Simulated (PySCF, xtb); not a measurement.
1-(chloromethyl)-1-methylcyclopropane (C₅H₉Cl), SMILES CC1(CCl)CC1. The values are those of a single conformer.

Harmonic wavenumbers (cm⁻¹) from GFN2-xTB (xtb) at its own minimum, in rising order: 72, 171, 178, 308, 342, 362, 440, 714, 766, 799, 886, 911, 934, 961, 989, 1056, 1069, 1088, 1109, 1145, 1154, 1238, 1295, 1387, 1414, 1435, 1441, 1489, 1491, 1500, 2972, 2988, 3014, 3030, 3049, 3090, 3094, 3097, 3113.

**Question.** What does PBE0-D3(BJ)/def2-SVP (PySCF) give at its own minimum? (Estimate from the structure and the level; the computed values follow.)

**Answer.** 99, 193, 228, 320, 352, 368, 451, 732, 762, 781, 891, 894, 941, 965, 979, 1033, 1070, 1081, 1114, 1170, 1180, 1279, 1348, 1369, 1414, 1434, 1450, 1464, 1476, 1513, 3051, 3097, 3143, 3145, 3152, 3161, 3171, 3239, 3250. Paired by order, the mean absolute difference is 37 cm⁻¹ and the zero-point energies are 79.5 and 81.1 kcal/mol.
